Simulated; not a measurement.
Question: These are the eigenvalues of the occupied orbitals of an atom or ion with whole-number occupations (eV). All-electron calculation, Dirac Kohn-Sham, PBE, spin-unpolarised, spherical densities, point nucleus. Program: a radial shooting solver on a logarithmic mesh with Libxc functionals.

| orbital | eigenvalue |
|---|---|
| 1s1/2 | -128001.2 |
| 2s1/2 | -26355.33 |
| 2p1/2 | -25524.29 |
| 2p3/2 | -21023.46 |
| 3s1/2 | -8642.047 |
| 3p1/2 | -8273.966 |
| 3p3/2 | -7205.327 |
| 3d3/2 | -6645.532 |
| 3d5/2 | -6431.843 |
| 4s1/2 | -3891.518 |
| 4p1/2 | -3726.610 |
| 4p3/2 | -3383.369 |
| 4d3/2 | -3134.102 |
| 4d5/2 | -3065.677 |

Which element is it, and in what charge state? The configuration may be excited. Open shells, if any, are shared by 2j + 1.

Answer: Z = 95, americium, charge +52: Am52+ in [Kr] 4d7. The list shows which subshells hold electrons but not how many an open one holds; the 1s level, -4704 hartree, gives Z - s = 97.0 by -(Z - s)^2/2, which with screening and relativity narrows Z to a few neighbours, and the depths of the outer levels then fix element, charge and occupations together.

The calculation behind this needed 0.11 s of wall time on one thread (processor not recorded).
